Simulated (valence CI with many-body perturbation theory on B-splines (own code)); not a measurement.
# U³⁺: E2, M1 decay

Level of theory: valence CI with perturbative core correlation (CI+MBPT): three valence electrons over a frozen Dirac-Fock core [Rn], radial functions for each j: 8 s, 8 p, 9 d, 9 f, 6 g, 3 h, 2 i, with the one-electron correlation potential Σ1, the two-electron term Σ2, the three-electron term Σ3, Breit, model QED; the open f shell's mean field enters the energy denominators; selected CI, second order for the rest, scaled by the run's own slope (own B-spline code, finite nucleus).

Against measured spectra of neutral and singly charged lanthanides and actinides this method errs by a few hundred cm⁻¹ within a configuration and by up to about 5,000 between configurations. No measured levels were compared; by estimate terms of the open shell hold to a few per cent of their energy, and close levels can change places. Core correlation moves these levels by up to 37000 cm⁻¹, and in measured spectra 5 to 20 % of such shifts remained as error; rates that hang on mixing are uncertain with them.

Lines 51 to 100 of 119 in falling wavelength, among levels below 5.619 eV, chosen from the decays that carry over 1 % of a level's rate. Wavelengths and rates use the calculated energies, so an error of 2000 cm⁻¹ moves a line at 14320 Å by 29 % and its rate by three times that or more. Electric multipoles are in the length gauge, E1 and E2 with the static RPA response of the core. Weak lines are less certain than strong ones. Lines between different terms over intervals too small for the method are left out, as are lines whose strength nearly cancels.

Names give the largest LS component (configuration and term), which can be under half, so a name can repeat, a term be missing and a line seem to break the LS rules; names also repeat where a configuration has a term twice. Letters in brackets count levels of one name in rising energy.

| λ vac (Å) | Upper | Lower | Type | A (s⁻¹) | Branch % |
| --- | --- | --- | --- | --- | --- |
| 14320 | 5f3 2L°_15/2 | 5f3 2K°_15/2 | M1 | 2.69e+00 | 28.8 |
| 14230 | 5f3 2D°_3/2 [a] | 5f3 4F°_5/2 | M1 | 2.04e+00 | 32.7 |
| 13710 | 5f3 4D°_7/2 | 5f3 4G°_9/2 | M1 | 1.16e-01 | 3.6 |
| 13530 | 5f3 2D°_5/2 [a] | 5f3 4G°_7/2 | M1 | 3.40e-01 | 5.1 |
| 13160 | 5f3 2G°_9/2 [a] | 5f3 4F°_9/2 | M1 | 4.90e+00 | 53.9 |
| 13160 | 5f3 2G°_7/2 [a] | 5f3 4F°_5/2 | M1 | 1.38e+00 | 23.5 |
| 13060 | 5f3 2I°_11/2 | 5f3 2H°_11/2 [a] | M1 | 2.28e+00 | 44.7 |
| 12910 | 5f3 4D°_5/2 | 5f3 4G°_5/2 | M1 | 1.02e+00 | 29.3 |
| 12780 | 5f3 2D°_3/2 [b] | 5f3 2D°_3/2 [a] | M1 | 5.01e+00 | 43.7 |
| 12660 | 5f3 4D°_7/2 | 5f3 2G°_7/2 [a] | M1 | 1.24e-01 | 3.8 |
| 12280 | 5f3 2H°_11/2 [a] | 5f3 4I°_13/2 | M1 | 1.25e+00 | 24.7 |
| 11700 | 5f3 2G°_9/2 [a] | 5f3 4G°_7/2 | M1 | 1.24e+00 | 13.6 |
| 11630 | 5f3 2K°_15/2 | 5f3 4I°_15/2 | M1 | 3.02e+00 | 43.2 |
| 11510 | 5f3 2H°_9/2 [b] | 5f3 4G°_9/2 | M1 | 1.15e+00 | 14.9 |
| 11260 | 5f3 4G°_9/2 | 5f3 2H°_9/2 [a] | M1 | 1.83e+00 | 34.8 |
| 11010 | 5f3 2K°_13/2 | 5f3 4I°_13/2 | M1 | 1.46e+00 | 19.3 |
| 10760 | 5f3 2H°_9/2 [b] | 5f3 2G°_7/2 [a] | M1 | 3.10e+00 | 40.2 |
| 10690 | 5f3 4D°_3/2 | 5f3 4G°_5/2 | M1 | 3.77e-01 | 10.7 |
| 10440 | 5f3 2D°_5/2 [a] | 5f3 4G°_5/2 | M1 | 2.32e-01 | 3.5 |
| 10330 | 5f3 4D°_5/2 | 5f3 4F°_5/2 | M1 | 2.73e-01 | 7.8 |
| 10200 | 5f3 4D°_3/2 | 5f3 4S°_3/2 | M1 | 2.69e+00 | 76.1 |
| 10080 | 5f3 2D°_5/2 [a] | 5f3 4F°_7/2 | M1 | 3.18e+00 | 48.1 |
| 9983 | 5f3 2I°_13/2 | 5f3 2K°_13/2 | M1 | 1.21e+00 | 31.8 |
| 9963 | 5f3 2D°_5/2 [a] | 5f3 4S°_3/2 | M1 | 1.33e+00 | 20.1 |
| 9862 | 5f3 2L°_15/2 | 5f3 2K°_13/2 | M1 | 5.21e+00 | 55.8 |
| 9758 | 5f3 2D°_3/2 [a] | 5f3 4F°_3/2 | M1 | 1.18e+00 | 18.8 |
| 9678 | 5f3 2H°_9/2 [a] | 5f3 4I°_9/2 | M1 | 4.45e+00 | 87.3 |
| 9589 | 5f3 4D°_7/2 | 5f3 4F°_9/2 | M1 | 1.01e-01 | 3.1 |
| 9125 | 5f3 2I°_13/2 | 5f3 2H°_11/2 [a] | M1 | 5.20e-01 | 13.6 |
| 9116 | 5f3 2H°_9/2 [b] | 5f3 2H°_11/2 [a] | M1 | 9.92e-01 | 12.9 |
| 9029 | 5f3 2G°_9/2 [a] | 5f3 4F°_7/2 | M1 | 4.01e-01 | 4.4 |
| 8857 | 5f3 4D°_3/2 | 5f3 4F°_5/2 | M1 | 8.07e-02 | 2.3 |
| 8793 | 5f3 4D°_7/2 | 5f3 4G°_7/2 | M1 | 1.28e-01 | 4.0 |
| 8793 | 5f3 2P°_1/2 | 5f3 4F°_3/2 | M1 | 2.49e+00 | 66.0 |
| 8769 | 5f3 4F°_9/2 | 5f3 4I°_11/2 | M1 | 8.46e-01 | 18.0 |
| 8681 | 5f3 2D°_5/2 [a] | 5f3 4F°_5/2 | M1 | 6.67e-01 | 10.1 |
| 8507 | 5f3 2H°_11/2 [b] | 5f3 2H°_9/2 [a] | M1 | 2.58e-01 | 12.2 |
| 8458 | 5f3 2H°_9/2 [b] | 5f3 4F°_9/2 | M1 | 3.74e-01 | 4.9 |
| 8169 | 5f3 2K°_15/2 | 5f3 4I°_13/2 | M1 | 3.70e+00 | 53.0 |
| 8158 | 5f3 2H°_11/2 [a] | 5f3 4I°_11/2 | M1 | 1.43e+00 | 28.1 |
| 8028 | 5f3 4D°_1/2 | 5f3 4S°_3/2 | M1 | 7.25e-01 | 23.2 |
| 7932 | 5f3 4F°_7/2 | 5f3 4I°_9/2 | M1 | 4.10e-01 | 68.1 |
| 7833 | 5f3 2H°_9/2 [b] | 5f3 4G°_7/2 | M1 | 1.06e+00 | 13.8 |
| 7751 | 5f3 4D°_5/2 | 5f3 4F°_3/2 | M1 | 1.78e+00 | 51.0 |
| 7742 | 5f3 2D°_3/2 [b] | 5f3 4G°_5/2 | M1 | 2.92e-01 | 2.5 |
| 7723 | 5f3 4G°_5/2 | 5f3 4I°_9/2 | E2 | 2.73e-02 | 4.8 |
| 7576 | 5f3 2K°_13/2 | 5f3 4I°_11/2 | M1 | 6.10e+00 | 80.7 |
| 7522 | 5f3 2H°_11/2 [b] | 5f3 4I°_13/2 | M1 | 8.28e-01 | 39.1 |
| 7491 | 5f3 2G°_9/2 [a] | 5f3 2H°_9/2 [a] | M1 | 1.17e-01 | 1.3 |
| 7479 | 5f3 2D°_3/2 [b] | 5f3 4S°_3/2 | M1 | 2.94e-01 | 2.6 |

Cost: the run behind this took 5.5 min (wall time) on one thread of Intel Xeon at 2.3 GHz. The host was shared with other jobs, which can slow a run.
